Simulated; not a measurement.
Reactions of `FC(F)(Br)I`.

Program: an electronic-structure code. Geometries: PBE0-D4/def2-TZVP. ΔE: electronic, gas phase. CBS: MP2 limit from def2 TZ/QZ plus the TZ coupled-cluster correction, frozen cores. This one scheme is used for every species, atoms too. DFT in def2-TZVPP. No spin–orbit coupling; open shells (•) take unrestricted orbitals. Spin–orbit coupling would lower the free atoms: a little for C, F; clearly for Br; strongly for I. def2 core potentials past Kr. For Br, I outer-core shells are correlated without core-valence functions, so the limit isn't a true one: a few kJ/mol of doubt a bond, and 10 to 20 or more in all where bonds break to atoms. Scalar relativity is left out up to krypton.

```csv
reaction,CCSD(T)/CBS(def2) (eV)
`FC(F)(Br)I` → Br• + `F[C](F)I`•,3.04
`FC(F)(Br)I` → Br• + C• + 2 F• + I•,15.37
`FC(F)(Br)I` + HCl → `FC(Cl)(Br)I` + H–F,0.12
`FC(F)(Br)I` + HI → `FC(Br)(I)I` + H–F,?
`FC(F)(Br)I` + H₂ → `FC(F)I` + HBr,?
`FC(F)(Br)I` + H₂ → `FC(F)Br` + HI,?
`FC(F)(Br)I` + H₂ → `FC(Br)I` + H–F,-0.94
`FC(F)(Br)I` → `BrI` + `F[C]F`,1.85
`FC(F)(Br)I` + HCl → `FC(F)(Cl)Br` + HI,0.07
```

**Question.** Fill in the missing values. (Estimate.)

**Answer.** The calculation gave: `FC(F)(Br)I` + HI → `FC(Br)(I)I` + H–F: -0.03 eV; `FC(F)(Br)I` + H₂ → `FC(F)I` + HBr: -0.96 eV; `FC(F)(Br)I` + H₂ → `FC(F)Br` + HI: -0.94 eV.

Largest T1 diagnostic: 0.017, for `F[C]F`.

Wall-clock times of runs on species here (2 to 5 atoms): PBE0-D4/def2-TZVPP single point (15 runs), 0.05 to 3.5 s each; PBE0-D4/def2-TZVP vibrational analysis (15 runs), 0.15 s to 1.9 min each. They ran on 2 to 4 threads of various AMD EPYC and Arm Neoverse processors (where recorded). Some hosts were shared with other jobs. The program was a development build.
